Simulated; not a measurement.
Reactions of `B[SiH2]C#N`.

Program: an electronic-structure code. Geometries: PBE0-D4/def2-TZVP. ΔE: electronic, gas phase. CCSD(T)/CBS adds triple-zeta CCSD(T) − MP2 to the extrapolated MP2 energy (def2 sets, frozen cores). This one scheme is used for every species. No spin–orbit coupling; open shells (•) take unrestricted orbitals. For Ga outer-core shells are correlated without core-valence functions, which leaves a few kJ/mol of doubt a bond. Scalar relativity is left out up to krypton. One conformer a species, not always the lowest.

Question: Order these by ΔE at CCSD(T)/CBS, lowest first. (An estimate is asked.)
A. `B[SiH2]C#N` + H₂O → `B[SiH2]O` + `C#N`
B. `B[SiH2]C#N` → `[BH2]`• + `N#C[SiH2]`•
C. `B[SiH2]C#N` + `CSC(O)O` → `BSC(O)O` + `C[SiH2]C#N`
D. `B[SiH2]C#N` + `C=C(O)Cl` → `N#C[SiH2]Cl` + `BC(=C)O`
E. `B[SiH2]C#N` + CH₃OH → `CO[SiH2]C#N` + BH₃
F. `B[SiH2]C#N` + `C#CC[SiH](F)Cl` → `BC[SiH](F)Cl` + `C#C[SiH2]C#N`
G. `B[SiH2]C#N` + `O[SiH]([SiH3])[GaH2]` → `B[SiH](O)[SiH3]` + `N#C[SiH2][GaH2]`
H. `B[SiH2]C#N` + `F[SiH2]N[SiH3]` → `B[SiH2]N[SiH2]F` + `N#C[SiH3]`

Answer: D (-194.5 kJ/mol), C (-171.2 kJ/mol), E (-110.0 kJ/mol), F (-97.5 kJ/mol), A (-35.2 kJ/mol), G (-5.4 kJ/mol), H (+11.1 kJ/mol), B (+381.1 kJ/mol).

Largest T1 diagnostic: 0.027, for `N#C[SiH2]`•, so its coupled-cluster energy is less sure.

Wall-clock times of runs on species here: PBE0-D4/def2-TZVP vibrational analysis (21 runs), 0.8 s to 6.5 min each. They ran on 2 to 4 threads of various AMD EPYC, Arm Neoverse and Intel Xeon processors (where recorded), plus one NVIDIA H100 GPU for one of the runs. Some shared hosts and GPUs; development build.
